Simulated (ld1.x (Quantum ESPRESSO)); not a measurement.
Logarithmic derivatives: Cm (Z = 96), TM semilocal

ld1.x (Quantum ESPRESSO) 7.5 input, shortened:

```
&input
   title='Cm', zed=96., rel=1, dft='PZ', iswitch=3,
   config='[Rn] 5f7 6d1 7s2 7p0'
 /
 &inputp
   pseudotype=1, tm=.true., lloc=0,
   nlcc=.false.
 /
4
6P  2  1   6.00   0.00  2.65  2.65  0.0
6D  3  2   1.00   0.00  3.00  3.00  0.0
5F  4  3   7.00   0.00  0.95  0.95  0.0
6S  1  0   2.00   0.00  1.55  1.55  0.0
 &test
   configts(1)='5f7 6s2 6p6 6d1 7s2 7p0'
 /
```

Occupied shells without a wave of their own: 7s. They enter only through the test configuration that unscreens the potential.

The phase is arctan(r·u′/u) with u = r·R(r), unwrapped; energies in Ry, scanned from -6 to 5 Ry. A pole is an energy at which the radial function vanishes at the test radius. The pseudo phase is shifted by a multiple of π to meet the all-electron one at the reference energy, and phase errors are pseudo minus all-electron; the curves can meet again beyond the range given. Levels narrower than the energy grid can be missing from the lists of poles.

| channel | radius (bohr) | reference energy (Ry) | poles, all-electron | poles, pseudo | unbroken range about the reference energy with phases within 0.05 rad | phase error 1 Ry above the reference energy (rad) |
| --- | --- | --- | --- | --- | --- | --- |
| s | 3.25 | -4.14 | -4.12, 1.39 | -4.12, 1.29 | below -0.5 | -0.000 |
| p | 3.25 | -1.92 | -1.82, 2.96 | -1.82, 2.28 | below -0.2 | -0.009 |
| d | 3.25 | -0.16 | 0.51 | 0.50, 4.91 | below 1.9 | -0.004 |
| f | 3.25 | -0.51 | -0.47, 3.14 | -0.47, 3.14 | the whole range | +0.000 |

Phases in the s channel:

```json
{"E (Ry)": "-6.00", "all-electron": "1.434", "pseudo": "1.434"}
{"E (Ry)": "-5.74", "all-electron": "1.431", "pseudo": "1.431"}
{"E (Ry)": "-5.48", "all-electron": "1.426", "pseudo": "1.426"}
{"E (Ry)": "-5.22", "all-electron": "1.421", "pseudo": "1.421"}
{"E (Ry)": "-4.96", "all-electron": "1.416", "pseudo": "1.416"}
{"E (Ry)": "-4.70", "all-electron": "1.408", "pseudo": "1.408"}
{"E (Ry)": "-4.44", "all-electron": "1.396", "pseudo": "1.396"}
{"E (Ry)": "-4.18", "all-electron": "1.274", "pseudo": "1.274"}
{"E (Ry)": "-3.92", "all-electron": "-1.726", "pseudo": "-1.726"}
{"E (Ry)": "-3.66", "all-electron": "-1.743", "pseudo": "-1.744"}
{"E (Ry)": "-3.40", "all-electron": "-1.755", "pseudo": "-1.755"}
{"E (Ry)": "-3.14", "all-electron": "-1.767", "pseudo": "-1.767"}
{"E (Ry)": "-2.88", "all-electron": "-1.780", "pseudo": "-1.780"}
{"E (Ry)": "-2.62", "all-electron": "-1.795", "pseudo": "-1.795"}
{"E (Ry)": "-2.36", "all-electron": "-1.813", "pseudo": "-1.813"}
{"E (Ry)": "-2.10", "all-electron": "-1.836", "pseudo": "-1.836"}
{"E (Ry)": "-1.84", "all-electron": "-1.865", "pseudo": "-1.866"}
{"E (Ry)": "-1.58", "all-electron": "-1.905", "pseudo": "-1.907"}
{"E (Ry)": "-1.32", "all-electron": "-1.964", "pseudo": "-1.966"}
{"E (Ry)": "-1.06", "all-electron": "-2.057", "pseudo": "-2.062"}
{"E (Ry)": "-0.80", "all-electron": "-2.229", "pseudo": "-2.243"}
{"E (Ry)": "-0.54", "all-electron": "-2.608", "pseudo": "-2.650"}
{"E (Ry)": "-0.28", "all-electron": "-3.399", "pseudo": "-3.480"}
{"E (Ry)": "-0.02", "all-electron": "-4.075", "pseudo": "-4.124"}
{"E (Ry)": "0.24", "all-electron": "-4.372", "pseudo": "-4.400"}
{"E (Ry)": "0.50", "all-electron": "-4.515", "pseudo": "-4.535"}
{"E (Ry)": "0.76", "all-electron": "-4.599", "pseudo": "-4.615"}
{"E (Ry)": "1.02", "all-electron": "-4.655", "pseudo": "-4.669"}
{"E (Ry)": "1.28", "all-electron": "-4.697", "pseudo": "-4.711"}
{"E (Ry)": "1.54", "all-electron": "-4.731", "pseudo": "-4.745"}
{"E (Ry)": "1.80", "all-electron": "-4.761", "pseudo": "-4.777"}
{"E (Ry)": "2.06", "all-electron": "-4.789", "pseudo": "-4.807"}
{"E (Ry)": "2.32", "all-electron": "-4.817", "pseudo": "-4.840"}
{"E (Ry)": "2.58", "all-electron": "-4.848", "pseudo": "-4.878"}
{"E (Ry)": "2.84", "all-electron": "-4.885", "pseudo": "-4.927"}
{"E (Ry)": "3.10", "all-electron": "-4.931", "pseudo": "-4.995"}
{"E (Ry)": "3.36", "all-electron": "-4.995", "pseudo": "-5.104"}
{"E (Ry)": "3.62", "all-electron": "-5.096", "pseudo": "-5.317"}
{"E (Ry)": "3.88", "all-electron": "-5.280", "pseudo": "-5.830"}
{"E (Ry)": "4.14", "all-electron": "-5.689", "pseudo": "-6.747"}
{"E (Ry)": "4.40", "all-electron": "-6.510", "pseudo": "-7.281"}
{"E (Ry)": "4.66", "all-electron": "-7.150", "pseudo": "-7.499"}
{"E (Ry)": "4.92", "all-electron": "-7.426", "pseudo": "-7.609"}
```

Run time: the run behind this took 3.5 s of wall time on one thread (processor not recorded).
